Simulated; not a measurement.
Reactions of C6H8 (`C=CCC#CC`).

Program: an electronic-structure code. Geometries: PBE0-D4/def2-TZVP. ΔE: electronic, gas phase. CCSD(T)/CBS is the MP2 limit (def2-TZVPP, def2-QZVPP) plus CCSD(T) − MP2 in def2-TZVPP, frozen cores. This one scheme is used for every species. Functionals use def2-TZVPP. For Se outer-core shells are correlated without core-valence functions, which leaves a few kJ/mol of doubt a bond. Scalar relativity is left out up to krypton. One conformer a species, not always the lowest.

```tsv
reaction	CCSD(T)/CBS(def2) (kJ/mol)
`C=CCC#CC` → `C=C1C=CCC1`	?
`C=CCC#CC` + H–F → `CC#CCF` + ethylene	67
`C=CCC#CC` → `C1=C[C@H]2C[C@H]2C1`	-88
`C=CCC#CC` + `OB(O)O` → `C=CCOB(O)O` + `C#CC`	?
`C=CCC#CC` → `CC1C=CC=C1`	-130
`C=CCC#CC` → `C1CC2=C1CC2`	141
`C=CCC#CC` + CH₃NH₂ → `CC#CNC` + propene	28
`C=CCC#CC` + `N=C[SeH]` → `C=C/N=C\[SeH]` + `CC#CC`	-8
`C=CCC#CC` + H₂ → `CC#CC` + ethylene	-54
`C=CCC#CC` → `C=C1CCC1=C`	?
```

Task: Fill in the missing values. (Estimate.)

Result: Computed: `C=CCC#CC` → `C=C1C=CCC1`: -130.8 kJ/mol; `C=CCC#CC` + `OB(O)O` → `C=CCOB(O)O` + `C#CC`: +62.9 kJ/mol; `C=CCC#CC` → `C=C1CCC1=C`: -26.8 kJ/mol.

Largest T1 diagnostic: 0.013, for `C=C/N=C\[SeH]`.

Wall times of runs on species here: PBE0-D4/def2-TZVP vibrational analysis (14 runs), 0.15 s to 8.7 min each. They ran on 2 to 4 threads of various AMD EPYC, Arm Neoverse and Intel Xeon processors (where recorded). Some shared hosts; development build.
